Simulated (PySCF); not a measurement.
Cartesian coordinates (Å):
```xyz
7

N      2.0768    -1.3615     1.1115
C      1.2682    -0.5558     0.9656
N      0.2949     0.3672     0.7660
Si    -1.0176     0.1559    -0.2457
H     -1.9463     1.2838    -0.3102
H     -1.0952    -1.1225    -0.9509
H      0.4192     1.2329     1.2930
```
Charge +1, spin multiplicity 1.

Task: Predict the HOMO–LUMO gap, LUMO, HOMO and total energy from B3LYP-D3(BJ)/def2-TZVP (PySCF).

Result: 
```yaml
HOMO–LUMO gap: 4.55 eV
LUMO: -9.30 eV
HOMO: -13.85 eV
total_energy: -438.6669 Ha
```
